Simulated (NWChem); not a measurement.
|  | SMILES | formula | geometry optimised at |
|---|---|---|---|
| A | CC(C)(C)C | C5H12 | PBE0/def2-SVP |
| B | C1=COC1 | C3H4O | PBE-D3(BJ)/def2-SVP |
| C | O=[C](O)[GeH2][OH] | CH4GeO3 | B3LYP/6-31G* (spherical d) |
| D | C[Te]N | CH5NTe | PBE0/def2-SVP |

Q: Rank by dipole moment, lowest first, as NWChem gives it at B3LYP/def2-SVPD; def2 core potentials past Kr. Flexible species stand in one conformer each, which need not be the lowest.

A: A (0.00 D), B (1.40 D), D (2.00 D), C (2.61 D)
